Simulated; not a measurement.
# Strength of the Li–Ag bond: LiAg → Ag + Li

Species: LiAg, singlet; Ag atom, doublet; Li atom, doublet. 

Shapes, held fixed at every level: PBE0-D4/def2-TZVP. Programs: an electronic-structure code. The zero-point and thermal change to 298 K, harmonic and unscaled (PBE0-D4/def2-TZVP), is +0.6 kJ/mol.

Task: Estimate ΔH(298 K) of this reaction.

Result: The highest level, CCSD(T)/def2-TZVPP, gives ΔH(298 K) = +167.6 kJ/mol; the levels span +45.1 to +225.7. The column of differences is taken from that level and isn't an error. Hartree–Fock misses the correlation of the pair that is broken and comes out low. No measured value is set beside it here. T1 is large for LiAg, so single-reference values are less sure there. Open shells run unrestricted unless RO is named. For atoms past krypton def2 sets carry core potentials with scalar relativity. Correlated rows may include outer-core shells of Ag, Li, which these sets cover unevenly. Core time is wall time times threads, on shared x86 and Arm servers, and rough.

```json
{"level": "HF/def2-TZVPP", "kind": "Hartree–Fock", "ΔH(298 K) (kJ/mol)": "+45.1", "less CCSD(T)/def2-TZVPP": "-122.5", "core time (sum over the molecules)": "–"}
{"level": "SPW92/def2-TZVPP", "kind": "LDA", "ΔH(298 K) (kJ/mol)": "+225.7", "less CCSD(T)/def2-TZVPP": "+58.1", "core time (sum over the molecules)": "0.7 s"}
{"level": "PBE-D4/def2-TZVPP", "kind": "GGA", "ΔH(298 K) (kJ/mol)": "+185.1", "less CCSD(T)/def2-TZVPP": "+17.5", "core time (sum over the molecules)": "1.1 s"}
{"level": "B3LYP-D4/def2-TZVPP", "kind": "global hybrid", "ΔH(298 K) (kJ/mol)": "+177.2", "less CCSD(T)/def2-TZVPP": "+9.6", "core time (sum over the molecules)": "1.3 s"}
{"level": "BHLYP-D4/def2-TZVPP", "kind": "global hybrid", "ΔH(298 K) (kJ/mol)": "+152.1", "less CCSD(T)/def2-TZVPP": "-15.5", "core time (sum over the molecules)": "1 s"}
{"level": "PBE0-D4/def2-TZVPP", "kind": "global hybrid", "ΔH(298 K) (kJ/mol)": "+160.1", "less CCSD(T)/def2-TZVPP": "-7.5", "core time (sum over the molecules)": "1 s"}
{"level": "MP2/def2-SVP", "kind": "perturbation theory", "ΔH(298 K) (kJ/mol)": "+144.0", "less CCSD(T)/def2-TZVPP": "-23.6", "core time (sum over the molecules)": "–"}
{"level": "CCSD(T)/def2-TZVPP", "kind": "coupled cluster or CI", "ΔH(298 K) (kJ/mol)": "+167.6", "less CCSD(T)/def2-TZVPP": "0.0", "core time (sum over the molecules)": "3 s"}
```

Run times: 24 timed runs behind this (inputs of 2 to 7 atoms) took 0.25 s to 1.7 min of wall time each (median 0.71 s), on 2 threads of AMD EPYC 7R13 (where recorded). For example: BHLYP-D4/def2-TZVPP single point (3 runs, 2 atoms), 0.45 to 1.1 s each; CCSD(T)/def2-SVP single point (3 runs, 2 to 7 atoms), 0.5 to 4.7 s each; PBE0-D4/def2-TZVPP single point (3 runs, 2 atoms), 0.4 to 1 s each; PBE-D4/def2-TZVPP single point (3 runs, 2 to 7 atoms), 0.55 to 2.2 s each; CCSD(T)/def2-TZVPP single point (5 runs, 2 to 7 atoms), 0.65 s to 1.7 min each; PBE0-D4/def2-TZVP vibrational analysis (2 atoms), 6 s. This isn't a like-for-like benchmark. Some hosts were shared, and the program was a development build.
